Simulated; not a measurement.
Reactions of C2H4AlN (`[CH3][AlH][C]#N`).

Program: an electronic-structure code. Geometries: PBE0-D4/def2-TZVP. ΔE: electronic, gas phase. CCSD(T)/CBS adds triple-zeta CCSD(T) − MP2 to the extrapolated MP2 energy (def2 sets, frozen cores). Small cases extrapolate CCSD(T) itself. Double bonds are as drawn, so ΔE can hold a change between cis and trans. DFT in def2-TZVPP. Elements past krypton have def2 core potentials. For Te outer-core shells are correlated without core-valence functions, which leaves a few kJ/mol of doubt a bond. Scalar relativity is left out up to krypton. Each species was taken in one conformer, which may not be the lowest. Close contacts that the SMILES don't draw, and that count in the energies: H···Al 1.98 Å in `[CH3][AlH][SiH2]S[SiH3]`.

| reaction | ωB97X-V (eV) | PBE0-D4 (eV) | PBE-D4 (eV) | RPA@PBE/def2-TZVPP (eV) | CCSD(T)/CBS(def2) (eV) |
| --- | --- | --- | --- | --- | --- |
| `[CH3][AlH][C]#N` + `[CH3][Zn][TeH]` → `[CH3][Zn][Te]C` + `N#[C][AlH2]` | 0.60 | 0.61 | 0.59 | 0.51 | 0.55 |
| `[CH3][AlH][C]#N` + `[F][AlH][O][SiH3]` → `[CH3][AlH][AlH][F]` + `N#CO[SiH3]` | 3.26 | 3.03 | 2.90 | 3.31 | 3.44 |
| `[CH3][AlH][C]#N` + `[AlH2][SiH3]` → `[CH3][AlH][SiH3]` + `N#[C][AlH2]` | 0.06 | 0.06 | 0.05 | 0.04 | 0.05 |
| `[CH3][AlH][C]#N` + H₂S → `[CH3][AlH][SH]` + `C#N` | -0.45 | -0.52 | -0.52 | -0.40 | -0.49 |
| `[CH3][AlH][C]#N` + `C[SiH2]S[SiH3]` → `[CH3][AlH][SiH2]S[SiH3]` + `CC#N` | 0.67 | 0.44 | 0.37 | 0.73 | 0.71 |
| `[CH3][AlH][C]#N` + `BC(=O)O` → `BC(=O)OC` + `N#[C][AlH2]` | 0.89 | 0.97 | 0.96 | 0.81 | 0.95 |
| `[CH3][AlH][C]#N` + H₂O → `[CH3][AlH][OH]` + `C#N` | -0.68 | -0.64 | -0.66 | -0.66 | -0.66 |
| `[CH3][AlH][C]#N` + `C/C(F)=C\F` → `N#[C][AlH2]` + `CC/C(F)=C\F` | 0.50 | 0.55 | 0.56 | 0.43 | 0.52 |
| `[CH3][AlH][C]#N` + `[SiH3]Cl` → `N#C[SiH2]Cl` + `[CH3][AlH2]` | 0.50 | 0.48 | 0.45 | 0.50 | 0.51 |
| `[CH3][AlH][C]#N` + `CO[SiH2]Cl` → `CO[SiH](Cl)C#N` + `[CH3][AlH2]` | 0.42 | 0.40 | 0.38 | 0.42 | 0.43 |

Largest T1 diagnostic: 0.019, for `BC(=O)O`.

Extrapolated directly: `[CH3][AlH][C]#N` + H₂S → `[CH3][AlH][SH]` + `C#N`.

Wall-clock times of runs on species here (3 to 14 atoms): PBE-D4/def2-TZVPP single point (26 runs), 0.2 to 3.6 s each; wB97X-V/def2-TZVPP single point (26 runs), 0.45 to 13 s each; PBE0-D4/def2-TZVP relaxation (26 runs), 0.6 s to 5.3 min each; PBE0-D4/def2-TZVP vibrational analysis (26 runs), 0.8 s to 3.8 min each. They ran on 2 to 4 threads of various AMD EPYC, Arm Neoverse and Intel Xeon processors (where recorded). Some hosts were shared with other jobs. The program was a development build.
